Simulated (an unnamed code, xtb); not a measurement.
# Isomers of CH3BBrFSi in order of energy

10 gas-phase structures of CH3BBrFSi, found in a search over its isomers (lower ones may exist). Each was relaxed with GFN2-xTB; where two conformers were screened, the lower at r2SCAN-D4/def2-SVP//GFN2-xTB is listed:

A. `FB=C[SiH2]Br`, a singlet
B. `F[SiH2]C=BBr`, a singlet
C. `FB(Br)C=[SiH2]`, a singlet
D. `FB/C=[SiH]\Br`, a singlet
E. `B/C=[Si](/F)Br`, a singlet
F. `F/[SiH]=C\BBr`, a singlet
G. `B=C[SiH](F)Br`, a singlet
H. `F/[SiH]=C/BBr`, a singlet
I. `B/C=[Si](\F)Br`, a singlet
J. `FB/C=[SiH]/Br`, a singlet

Which do you expect lowest at r2SCAN-D4/def2-SVP//GFN2-xTB, and how would the others follow?

Calculated order at r2SCAN-D4/def2-SVP//GFN2-xTB: C (0.0), J (1.5), D (2.0), A (4.6), G (5.6), H (10.4), F (11.2), B (11.4), E (12.6), I (13.1) kcal/mol. Less than 1 kcal/mol parts J and D; A and G; H and F; F and B; E and I, so the order within those pairs means little. CCSD(T)/def2-SVP + ΔMP2/def2-TZVPP after further relaxation puts J lowest instead.

Energies above the lowest of each column, in kcal/mol; the last columns are at r2SCAN-D4/def2-SVP geometries and were run for some of them only (a dash: not run or not comparable):

```tsv
structure	GFN2-xTB	HF/STO-3G	r2SCAN-D4/def2-SVP//GFN2-xTB	r2SCAN-D4/def2-SVP	CCSD(T)/def2-SVP + ΔMP2/def2-TZVPP
C	10.1	6.8	0.0	0.6	2.3
J	9.7	10.3	1.5	0.0	0.0
D	10.1	11.0	2.0	1.5	1.4
A	13.4	0.0	4.6	5.1	–
G	7.5	28.3	5.6	–	–
H	0.0	35.8	10.4	–	–
F	3.3	36.3	11.2	–	–
B	8.8	29.4	11.4	–	–
E	13.2	37.2	12.6	–	–
I	13.4	37.3	13.1	–	–
```

CCSD(T)/def2-SVP + ΔMP2/def2-TZVPP puts J lowest of those it was run on; GFN2-xTB picks H, HF/STO-3G picks A, r2SCAN-D4/def2-SVP//GFN2-xTB picks C. CCSD(T)/def2-SVP + ΔMP2/def2-TZVPP orders those it was run on as J (0.0), D (1.4), C (2.3) kcal/mol. Less than 1 kcal/mol parts D and C, so the order within that pair means little. Some further structures that were screened fall inside this span and aren't listed. Flexible structures stand in one conformer each, not always the lowest. Frequencies (r2SCAN-D4/def2-SVP) were run for C, D, J alone. ΔMP2 is the change of the MP2 energy from the smaller to the larger basis.

Over these structures GFN2-xTB departs from r2SCAN-D4/def2-SVP//GFN2-xTB by 5.7 kcal/mol on average once a common shift is removed. The r2SCAN-D4/def2-SVP//GFN2-xTB energy: about 2 s on a shared host (unnamed code).

Hardware used for the timed runs behind this: 2 threads of Arm Neoverse V1. The machines were shared, and the unnamed code was a development build.
